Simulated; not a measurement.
Reaction (redistribution): `O[SiH]1BO1` + `C[Si](F)(F)F` → `F[SiH]1BO1` + `C[Si](O)(F)F`

Isolated molecules relaxed with PBE0-D4/def2-TZVP; ΔE leaves out vibrations. CCSD(T)/CBS adds triple-zeta CCSD(T) − MP2 to the extrapolated MP2 energy (def2 sets, frozen cores). DFT in def2-TZVPP. B3LYP here is the variant with VWN-RPA as its local correlation; programs differ in this. HSE06 is defined as in plane-wave codes. Each species was taken in one conformer, which may not be the lowest.

| level | ΔE (kcal/mol) | difference from CCSD(T)/CBS |
| --- | --- | --- |
| LDA (SPW92) | 0.2 | -0.2 |
| PBE-D4 | 0.1 | -0.3 |
| revPBE-D4 | 0.0 | -0.4 |
| BLYP-D4 | -0.2 | -0.6 |
| r2SCAN-D4 | 0.2 | -0.2 |
| B97M-V | 0.3 | -0.1 |
| PBE0-D4 | 0.2 | -0.2 |
| r2SCANh-D4 | 0.2 | -0.2 |
| r2SCAN0-D4 | 0.2 | -0.2 |
| HSE06-D4 | 0.2 | -0.2 |
| BHLYP-D4 | -0.1 | -0.5 |
| CAM-B3LYP-D4 | -0.1 | -0.5 |
| ωB97X-V | 0.0 | -0.4 |
| B2PLYP | 0.2 | -0.2 |
| PBE-QIDH | 0.4 | 0.0 |
| PBE | 0.2 | -0.2 |
| revPBE | 0.2 | -0.2 |
| BLYP | 0.0 | -0.4 |
| r2SCAN | 0.3 | -0.1 |
| PBE0 | 0.2 | -0.2 |
| B3LYP | 0.0 | -0.4 |
| r2SCANh | 0.3 | -0.1 |
| r2SCAN0 | 0.3 | -0.1 |
| HSE06 | 0.3 | -0.1 |
| LC-ωPBE | 0.1 | -0.3 |
| HF/def2-SVP | -0.7 | -1.1 |
| MP2/def2-SVP | 0.1 | -0.3 |
| CCSD/def2-SVP | -0.1 | -0.5 |
| CCSD(T)/def2-SVP | 0.0 | -0.4 |
| HF/def2-TZVPP | 0.1 | -0.3 |
| MP2/def2-TZVPP | 0.5 | 0.1 |
| SCS-MP2/def2-TZVPP | 0.4 | 0.0 |
| CCSD/def2-TZVPP | 0.4 | 0.0 |
| CCSD(T)/def2-TZVPP | 0.4 | 0.0 |
| HF/def2-QZVPP | 0.2 | -0.2 |
| MP2/def2-QZVPP | 0.5 | 0.1 |
| SCS-MP2/def2-QZVPP | 0.4 | 0.0 |
| HF/CBS(def2) | 0.2 | -0.2 |
| MP2/CBS(def2) | 0.4 | 0.0 |
| CCSD/CBS(def2) | 0.3 | -0.1 |
| CCSD(T)/CBS | 0.4 | 0 |

Largest T1 diagnostic among the species: 0.016.

Leaving LDA and LC-ωPBE aside and taking each functional with its dispersion term where it has one, the values spread over 0.6 kcal/mol, from BLYP-D4 to PBE-QIDH.

CCSD(T)/CBS has its own doubt, a few kJ/mol and more with outer-core shells, so smaller differences from it don't rank the levels.

Wall-clock times of runs on species here (6 to 9 atoms): revPBE-D4/def2-TZVPP single point (4 runs), 1.3 to 1.8 s each on 2 to 4 threads; LC-wPBE/def2-TZVPP single point (2 runs), 2.1 to 2.2 s each on 2 threads; HSE06-D4/def2-TZVPP single point, 2.2 s on 2 threads; r2SCANh-D4/def2-TZVPP single point (4 runs), 2.8 to 4.5 s each on 2 to 4 threads; B97M-V/def2-TZVPP single point (4 runs), 4.4 to 9 s each on 2 to 4 threads; PBE0-D4/def2-TZVP vibrational analysis (4 runs), 62 to 72 s each on 2 to 4 threads. They ran on AMD EPYC 7B13 or Arm Neoverse V1 (where recorded). Some hosts were shared with other jobs. The program was a development build.
